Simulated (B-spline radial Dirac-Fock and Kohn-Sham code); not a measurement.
Satellites and hypersatellites of the K lines of Cf⁷⁶⁺

System: Cf⁷⁶⁺, configuration [Ar] 3d4.

Calculated with a radial finite-basis atomic code, using Dirac-Fock ΔSCF + Breit + QED. Each two-hole energy is an average over J within one jj subconfiguration, not an observable level; in light atoms, where LS coupling holds, the j-resolved values are not observed lines, and for a K spectator the Kα1 hypersatellite is nearly forbidden. No correlation.

Lines without a spectator: Kα2 (K-L2) 109969.3 eV, Kα1 (K-L3) 115235.6 eV, Kβ3 (K-M2) 129363.6 eV, Kβ1 (K-M3) 130731.3 eV. Shifts in eV with one spectator hole (a dash: not computed, or left out as unreliable):

```csv
spectator hole,Kα2,Kα1,Kβ3,Kβ1
K (1s),+1579.4,+1813.2,+2091.5,+2152.9
L2 (2p1/2),+237.4,+355.3,–,+599.8
L3 (2p3/2),+121.5,+156.7,+350.2,–
M2 (3p1/2),–,+72.0,+122.4,+146.5
M3 (3p3/2),+26.32,–,+85.1,+92.4
```
